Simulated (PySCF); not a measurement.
Identify the unknown among the candidates.

- NMR, other nuclei: isotropic shieldings of nuclei other than C and H, by class: -31 (1 N), 345 (1 Si), 976 (1 Cl) ppm [GIAO PBE0/pcSseg-1]
- UV, first state: lowest singlet excitation: 6.78 eV (183 nm, f = 0.209) [TDDFT CAM-B3LYP/def2-SVPD]
- 1H NMR: chemical shifts (computed TMS as zero) by class: 6.20 (1 H), 5.80 (1 H), 5.55 (1 H), 5.37 (1 H), 2.28 (1 H), 2.13 (1 H), 2.13 (1 H), 1.78 (1 H) ppm [GIAO PBE0/pcSseg-1]
- 13C NMR: chemical shifts (computed TMS as zero) by class: 138.7 (1 C), 125.3 (1 C), 120.5 (1 C), 26.9 (1 C), 2.9 (1 C) ppm [GIAO PBE0/pcSseg-1]
- Rotational structure: rotational constants A, B, C: 1.695, 1.061, 0.763 GHz [GFN2-xTB]
- Dipole: 2.72 D [CAM-B3LYP/def2-SVPD]
- Triplet: lowest triplet excitation (Tamm–Dancoff): 4.35 eV [TDA CAM-B3LYP/def2-SVPD]
- Polarisability: 98.8 au [CAM-B3LYP/def2-SVPD]

Gas-phase values; electronic properties from PySCF, density fitting. Levels stand in brackets. Isolated species at its GFN2-xTB geometry (one conformer only). NMR values are class means; diastereotopic atoms form classes of their own.

Question: Which candidate is it?
A. `[H]/N=C/C(=C\C=C)[SiH2]Cl`
B. `C=CC[Si@H](Cl)CC#N`
C. `N#Cc1ncnc(Cl)n1`
D. `C=N[SiH2]n1cccc1`

Answer: B. It is `C=CC[Si@H](Cl)CC#N`. Numbering: `[CH2:1]=[CH:2][CH2:3][Si@H:4]([Cl:5])[CH2:6][C:7]#[N:8]`. Its formula, C5H8ClNSi, gives 3 degrees of unsaturation: 0 rings and 3 π bonds in the structure found. 5 carbons fall into 5 classes; from least to most shielded: alkene CH carbon [C2] (138.7 ppm), terminal =CH2 carbon [C1] (125.3 ppm), nitrile carbon [C7] (120.5 ppm), sp3 carbon bound to silicon [C3] (26.9 ppm), sp3 carbon bound to silicon [C6] (2.9 ppm). Hydrogen classes from least to most shielded: 1 H on an alkene CH carbon, C2 (6.20 ppm), 1 H on a terminal =CH2 carbon, C1 (5.80 ppm), 1 H on a terminal =CH2 carbon, C1 (5.55 ppm), 1 H on a chlorine-bound silicon, Si4 (5.37 ppm), 1 H on an sp3 carbon bound to silicon, C3 (2.28 ppm), 1 H on an sp3 carbon bound to silicon, C3 (2.13 ppm), 1 H on an sp3 carbon bound to silicon, C6 (2.13 ppm), 1 H on an sp3 carbon bound to silicon, C6 (1.78 ppm). The other shieldings belong to: -31 ppm, nitrile nitrogen [N8]; 345 ppm, chlorine-bound silicon [Si4]; 976 ppm, silicon-bound chlorine [Cl5]. The optimised geometry has point group C1 and is an asymmetric top.

The others, at the same levels:
- `[H]/N=C/C(=C\C=C)[SiH2]Cl` fails: its computed 13C shifts are 172.7 (1 C), 159.0 (1 C), 144.9 (1 C), 138.7 (1 C), 134.3 (1 C) ppm, 1H shifts are 10.86 (1 H), 9.13 (1 H), 7.37 (1 H), 7.27 (1 H), 5.99 (1 H), 5.93 (1 H), 5.42 (2 H) ppm and rotational constant A is 1.602 GHz (against 1.695 GHz).
- `C=N[SiH2]n1cccc1` fails: it has 3 carbon classes against 5; its computed 13C shifts are 172.2 (1 C), 127.1 (2 C), 117.5 (2 C) ppm, 1H shifts are 8.80 (1 H), 8.67 (1 H), 7.00 (2 H), 6.62 (2 H), 5.68 (2 H) ppm and rotational constant A is 4.482 GHz (against 1.695 GHz).
- `N#Cc1ncnc(Cl)n1` fails: it has 1 hydrogen where the 1H data count 8; its computed 13C shifts are 184.3 (1 C), 173.5 (1 C), 159.0 (1 C), 119.5 (1 C) ppm, 1H shifts are 9.31 (1 H) ppm and rotational constant A is 3.069 GHz (against 1.695 GHz).

Each candidate is one conformer, not necessarily the lowest. Dipoles, sizes and rotational constants follow the conformer. The torsions of the flexible species, by atom-mapped SMILES:
- `[CH2:1]=[CH:2][CH2:3][Si@H:4]([Cl:5])[CH2:6][C:7]#[N:8]`: C1–C2–C3–Si4 99°, C2–C3–Si4–Cl5 60°, C3–Si4–C6–C7 -57°
- `[H]/[N:6]=[CH:5]/[C:4](=[CH:3]\[CH:2]=[CH2:1])[SiH2:7][Cl:8]`: C1–C2–C3–C4 -179°, C3–C4–C5–N6 180°, C3–C4–Si7–Cl8 0°
- `[CH2:1]=[N:2][SiH2:3][n:4]1[cH:5][cH:6][cH:7][cH:8]1`: C1–N2–Si3–N4 128°, N2–Si3–N4–C5 47°

Wall time of the runs: PBE0/pcSseg-1 NMR shielding (4 runs, 10 to 16 atoms), 22 to 55 s each; TDDFT PBE0/def2-SVPD (2 runs, 16 atoms), 83 to 92 s each; TDDFT CAM-B3LYP/def2-SVPD (16 atoms), 87 s. They ran on one thread of Arm Neoverse N1 or Arm Neoverse V1 (where recorded). This isn't a like-for-like benchmark. Some hosts were shared, so the times are rough.
